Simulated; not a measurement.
Reactions of `[BH2][AlH][S]C`.

Calculated with an electronic-structure code (gas phase, PBE0-D4/def2-TZVP geometries, no zero-point term in ΔE). CCSD(T)/CBS is the MP2 limit (def2-TZVPP, def2-QZVPP) plus CCSD(T) − MP2 in def2-TZVPP, frozen cores. This one scheme is used for every species. Functionals use def2-TZVPP. For Ge, Se outer-core shells are correlated without core-valence functions, which leaves a few kJ/mol of doubt a bond. Scalar relativity is left out up to krypton. Each species was taken in one conformer, which may not be the lowest.

```
                                                                 reaction  PBE-D4 (kJ/mol)  MP2/CBS(def2) (kJ/mol)  CCSD(T)/CBS(def2) (kJ/mol)
                         `[BH2][AlH][S]C` + `OBF` → `BOBF` + `C[S][AlH2]`             -134                    -151                        -145
        `[BH2][AlH][S]C` + `F[SiH2][SeH]` → `B[Se][SiH2]F` + `C[S][AlH2]`             -116                    -128                        -118
                     `[BH2][AlH][S]C` + `CNCN` → `BN(C)CN` + `C[S][AlH2]`             -188                    -197                        -188
           `[BH2][AlH][S]C` + `N[SiH]1CN1` → `BN[SiH]1CN1` + `C[S][AlH2]`             -167                    -175                        -168
`[BH2][AlH][S]C` + `[CH2]1[NH][AlH]1` → `B[N]1[CH2][AlH]1` + `C[S][AlH2]`             -170                    -179                        -169
       `[BH2][AlH][S]C` + `S[CH2][GeH3]` → `BS[CH2][GeH3]` + `C[S][AlH2]`             -144                    -149                        -139
```

Largest T1 diagnostic: 0.015, for `[CH2]1[NH][AlH]1`.

Wall-clock times of runs on species here (5 to 14 atoms): PBE-D4/def2-TZVPP single point (14 runs), 0.95 to 4.5 s each on 2 to 4 threads; PBE0-D4/def2-TZVP vibrational analysis (10 runs), 33 s to 3.2 min each on 2 threads. They ran on various AMD EPYC, Arm Neoverse and Intel Xeon processors (where recorded). Some hosts were shared, so the times are rough. The program was a development build.
